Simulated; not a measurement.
All-electron atom: the cadmium ion Cd2+ in [Kr] 4d10. All-electron calculation, Dirac Kohn-Sham, PBE, spin-unpolarised, spherical densities, finite nucleus; Fermi nuclear charge, rms radius 4.6087 fm. Program: a radial shooting solver on a logarithmic mesh with Libxc functionals.

Unscreened Slater integrals over Kohn-Sham orbitals (eV). Large and small components are both included. Empty in this configuration: 5s1/2.

integral,value
"F0(4d5/2,4d5/2)",19.643
"F2(4d5/2,4d5/2)",9.7325
"F4(4d5/2,4d5/2)",6.3480
"F0(4d5/2,4d3/2)",19.773
"F2(4d5/2,4d3/2)",9.7977
"G2(4d5/2,4d3/2)",9.7919
"G4(4d5/2,4d3/2)",6.3887
"F0(4d5/2,4p3/2)",21.965
"F2(4d5/2,4p3/2)",10.821
"G1(4d5/2,4p3/2)",13.650
"G3(4d5/2,4p3/2)",8.3368
"F0(4d5/2,4p1/2)",22.227
"G3(4d5/2,4p1/2)",8.2653
"F0(4d5/2,5s1/2)",12.029
"G2(4d5/2,5s1/2)",1.9840
"F0(4d3/2,4d3/2)",19.905
"F2(4d3/2,4d3/2)",9.8663
"F0(4d3/2,4p3/2)",22.144
"F2(4d3/2,4p3/2)",10.950
"G1(4d3/2,4p3/2)",13.845
"G3(4d3/2,4p3/2)",8.4612
"F0(4d3/2,4p1/2)",22.413
"G1(4d3/2,4p1/2)",13.770
"F0(4d3/2,5s1/2)",12.054
"G2(4d3/2,5s1/2)",1.9192
"F0(4p3/2,4p3/2)",25.248
"F2(4p3/2,4p3/2)",13.217
"F0(4p3/2,4p1/2)",25.648
"G2(4p3/2,4p1/2)",13.382
"F0(4p3/2,5s1/2)",12.437
"G1(4p3/2,5s1/2)",0.82034
"F0(4p1/2,4p1/2)",26.073
"F0(4p1/2,5s1/2)",12.478
"G1(4p1/2,5s1/2)",0.77488
"F0(5s1/2,5s1/2)",9.9184

The run behind this took 0.11 s of wall time on one thread (processor not recorded).
